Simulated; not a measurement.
The mean radii <r> (bohr) of the occupied orbitals of an atom or ion are listed with their occupations. Method: scalar-relativistic Kohn-Sham, exchange-only LDA, spin-polarised, spherical densities, point nucleus; computed with a radial shooting solver on a logarithmic mesh with Libxc functionals.

| orbital | occ. | <r> |
|---|---|---|
| 1s down | 1 | 0.01278 |
| 1s up | 1 | 0.01278 |
| 2s up | 1 | 0.05364 |
| 2s down | 1 | 0.05364 |
| 2p up | 3 | 0.05064 |
| 2p down | 3 | 0.05064 |
| 3s up | 1 | 0.1382 |
| 3s down | 1 | 0.1382 |
| 3p up | 3 | 0.1434 |
| 3p down | 3 | 0.1433 |
| 3d up | 5 | 0.1306 |
| 3d down | 5 | 0.1304 |
| 4s up | 1 | 0.2908 |
| 4s down | 1 | 0.2910 |
| 4p up | 3 | 0.3116 |
| 4p down | 3 | 0.3119 |
| 4d up | 5 | 0.3162 |
| 4d down | 5 | 0.3167 |
| 4f up | 7 | 0.2975 |
| 4f down | 2 | 0.2982 |

Name the element and its charge. Open shells, if any, are filled with parallel spins first.

Answer. Z = 96, curium, charge +41: Cm41+ in [Kr] 4d10 4f9. The 1s radius gives Z: for a bare nucleus <r> = (2 gamma + 1)/(2Z) with gamma = sqrt(1 - (Z/c)^2), 0.01264 bohr for Z = 96, and screening makes it slightly larger (0.01278 here). The occupations add up to 55, and the charge is Z minus that.

Time and hardware: the run behind this needed 0.29 s (wall time) on one thread (processor not recorded).
